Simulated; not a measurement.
Og XIII, 106 electrons, occupied as [Hg] 5f14 6p5 6d7 (not the ground configuration).

Calculated with a radial shooting solver on a logarithmic mesh with Libxc functionals: scalar-relativistic Kohn-Sham, BLYP, spin-polarised, spherical densities, finite nucleus; open shells are filled with parallel spins first (spin-orbit coupling, left out, can overturn this in heavy ions); Fermi nuclear charge, rms radius 6.14 fm (estimated from 0.836 A^(1/3) + 0.57 fm).

Energy parts (eV):
| part | energy |
|---|---|
| total | -1472608.39 |
| kinetic | 2055385.19 |
| electron-nucleus | -3999591.45 |
| Hartree | 492035.74 |
| exchange-correlation | -20437.86 |

Orbitals (lengths in bohr, moments of r in powers of bohr):
orbital,occ.,eigenvalue (eV),<r>,<1/r>
1s up,1,-222896.9,0.008801,217.3
1s down,1,-222896.7,0.008801,217.3
2s up,1,-46818.79,0.03707,51.20
2s down,1,-46818.47,0.03707,51.20
2p up,3,-33729.45,0.03876,33.79
2p down,3,-33729.10,0.03876,33.79
3s up,1,-12860.56,0.09760,17.90
3s down,1,-12860.36,0.09760,17.90
3p up,3,-9395.560,0.1092,13.26
3p down,3,-9395.364,0.1092,13.26
3d up,5,-7528.075,0.1015,11.79
3d down,5,-7527.804,0.1015,11.79
4s up,1,-3918.950,0.2081,7.771
4s down,1,-3918.606,0.2081,7.771
4p up,3,-2800.664,0.2385,6.069
4p down,3,-2800.359,0.2385,6.069
4d up,5,-2092.206,0.2468,5.391
4d down,5,-2091.858,0.2468,5.391
4f up,7,-1464.986,0.2329,5.009
4f down,7,-1464.652,0.2329,5.009
5s up,1,-1217.331,0.4065,3.704
5s down,1,-1216.624,0.4065,3.704
5p up,3,-839.0256,0.4774,2.944
5p down,3,-838.3926,0.4773,2.943
5d up,5,-574.7218,0.5338,2.526
5d down,5,-574.0398,0.5334,2.528
6s up,1,-401.6026,0.7940,1.761
6s down,1,-399.4077,0.7912,1.771
5f up,7,-336.9742,0.6056,2.129
5f down,7,-335.9633,0.6038,2.135
6p up,3,-287.7049,0.9668,1.381
6p down,2,-284.3348,0.9645,1.387
6d up,5,-204.0241,1.162,1.121
6d down,2,-200.4014,1.166,1.119

The highest occupied level is 6d down at -200.40 eV. Spin moment in Bohr magnetons: 4. Summed over all electrons, <r^2> = 30.42 bohr^2, which gives a Langevin (diamagnetic) susceptibility term of -24.1 x 10^-6 cm^3/mol. The density falls to 0.001 e/bohr^3 at r = 2.47 bohr. The spin density at the nucleus is -408.6 e/bohr^3 (1s -31.8, 2s -25.4, 3s 29.3, 4s 26.6, 5s -2.9, 6s -404.5).

The calculation behind this took 0.28 s (wall time) on one thread (processor not recorded).
